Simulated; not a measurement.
**Ligand exchange: C6H3FZr + C4H8O → C6H4OZr + C4H7F**

Gas-phase species: C6H3FZr `C#[C][Zr]([F])([C]#C)[C]#C`, singlet; C4H8O (cyclobutanol) `OC1CCC1`, singlet; C6H4OZr `C#[C][Zr]([OH])([C]#C)[C]#C`, singlet; C4H7F `FC1CCC1`, singlet. The partners trade F for OH: Zr–F and C–OH bonds give way to Zr–OH and C–F.

Shapes, held fixed at every level: PBE0-D4/def2-TZVP. Flexible molecules stand in one conformer, not always the lowest. Programs: an electronic-structure code. The zero-point and thermal change to 298 K, harmonic and unscaled (PBE0-D4/def2-TZVP), is -3.4 kJ/mol.

```json
{"level": "HF/def2-SVP", "kind": "Hartree–Fock", "ΔH(298 K) (kJ/mol)": "+21.7"}
{"level": "r2SCAN-D4/def2-TZVPP", "kind": "meta-GGA", "ΔH(298 K) (kJ/mol)": "+31.6"}
{"level": "r2SCAN0-D4/def2-TZVPP", "kind": "global hybrid", "ΔH(298 K) (kJ/mol)": "+28.8"}
{"level": "wB97M-V/def2-TZVPP", "kind": "range-separated hybrid", "ΔH(298 K) (kJ/mol)": "+26.7"}
{"level": "wB97X-V/def2-TZVPP", "kind": "range-separated hybrid", "ΔH(298 K) (kJ/mol)": "+27.9"}
{"level": "B2PLYP/def2-TZVPP", "kind": "double hybrid", "ΔH(298 K) (kJ/mol)": "+28.1"}
{"level": "MP2/def2-TZVPP", "kind": "perturbation theory", "ΔH(298 K) (kJ/mol)": "+27.3"}
```

MP2/def2-TZVPP gives ΔH(298 K) = +27.3 kJ/mol; the levels span +21.7 to +31.6. The median of the levels is +27.9. No measured value is set beside it here. For atoms past krypton def2 sets carry core potentials with scalar relativity. Outer-core shells of Zr are correlated, in sets that cover them unevenly.

Run times: 32 timed runs behind this (inputs of 11 to 13 atoms) took 2 s to 5.3 min of wall time each (median 9 s), on 2 to 4 threads of AMD EPYC 7R13 or Arm Neoverse V2 (where recorded), plus one NVIDIA H100 GPU for 8 of the runs. Some hosts and some GPUs were shared with other jobs. The program was a development build.
